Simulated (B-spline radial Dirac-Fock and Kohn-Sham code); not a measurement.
Model: Dirac-Fock (average of configuration) total-energy differences with a finite nucleus, the Breit interaction including its frequency dependence, and self-energy and vacuum-polarisation corrections. Program: a B-spline atomic structure program. Correlation energy is missing from these numbers.

**Question.** Identify the element and charge state from the binding energies below (tabulated ground configuration; the least bound level is included).

| level | binding energy (eV) |
| --- | --- |
| 2p1/2 | 26652.4 |
| 2p3/2 | 20877.7 |
| 3p3/2 | 5426.3 |
| 4s | 1969.8 |
| 4p3/2 | 1395.4 |
| 5s | 468.3 |
| 7s | 11.53 |

**Answer.** Fm⁺: Z = 100 with 99 electrons, [Rn] 5f12 7s1.

Values without a named source are computed, but for edge energies of neutral atoms, which are taken from tables.
